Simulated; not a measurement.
All-electron atom: Sg7+ in [Rn] 5f13 (the NIST ground configuration). Method: Dirac Kohn-Sham, PBE, spin-unpolarised, spherical densities, point nucleus; open shells fill j = l - 1/2 first; computed with a radial shooting solver on a logarithmic mesh with Libxc functionals.

Normalised radial functions P(r) = r R(r) (large component), r in bohr:

r,6s1/2,6p3/2
0.0004739,0.0815,0.0006
0.0005517,0.0887,0.0008
0.0006372,0.0960,0.0011
0.0007418,0.1040,0.0014
0.0008567,0.1120,0.0018
0.0009973,0.1206,0.0024
0.001152,0.1290,0.0031
0.001341,0.1379,0.0041
0.001549,0.1462,0.0053
0.001803,0.1546,0.0069
0.002082,0.1618,0.0089
0.002424,0.1682,0.0115
0.002799,0.1728,0.0147
0.003259,0.1754,0.0190
0.003763,0.1751,0.0241
0.004381,0.1709,0.0308
0.00506,0.1627,0.0387
0.00589,0.1484,0.0489
0.006803,0.1288,0.0606
0.00792,0.1010,0.0752
0.009146,0.0675,0.0914
0.01065,0.0246,0.1108
0.0123,-0.0224,0.1310
0.01432,-0.0768,0.1535
0.01653,-0.1298,0.1745
0.01925,-0.1825,0.1942
0.02223,-0.2233,0.2077
0.02588,-0.2491,0.2127
0.02988,-0.2493,0.2045
0.03479,-0.2168,0.1778
0.04018,-0.1514,0.1324
0.04677,-0.0476,0.0623
0.05402,0.0737,-0.0221
0.06289,0.2053,-0.1205
0.07263,0.3057,-0.2079
0.08455,0.3519,-0.2724
0.09764,0.3130,-0.2855
0.1137,0.1746,-0.2311
0.1313,-0.0295,-0.1123
0.1528,-0.2664,0.0645
0.1765,-0.4356,0.2392
0.2055,-0.4751,0.3703
0.2373,-0.3388,0.3890
0.2763,-0.0341,0.2669
0.319,0.3161,0.0344
0.3714,0.6054,-0.2612
0.4289,0.6776,-0.4890
0.4994,0.4785,-0.5719
0.5767,0.0704,-0.4513
0.6714,-0.4554,-0.1356
0.7754,-0.8888,0.2600
0.9027,-1.1539,0.6621
1.042,-1.1847,0.9337
1.214,-1.0246,1.0491
1.402,-0.7720,0.9952
1.632,-0.4924,0.8122
1.884,-0.2771,0.5857
2.194,-0.1276,0.3585
2.533,-0.0511,0.1936
2.949,-0.0157,0.0841
3.406,-0.0040,0.0313
3.965,-0.0007,0.0087
4.579,-0.0001,0.0020
5.331,0.0000,0.0003

6s1/2: eigenvalue -179.27 eV, 5 radial nodes at r = 0.0115, 0.0496, 0.129, 0.280, 0.589 bohr, <r> = 1.06 bohr, 90 % of the charge inside 1.49 bohr. 6p3/2: eigenvalue -119.11 eV, 4 radial nodes at r = 0.0521, 0.145, 0.325, 0.707 bohr, <r> = 1.34 bohr, 90 % of the charge inside 1.89 bohr.

Cost: the calculation behind this took 0.3 s of wall time on one thread (processor not recorded).
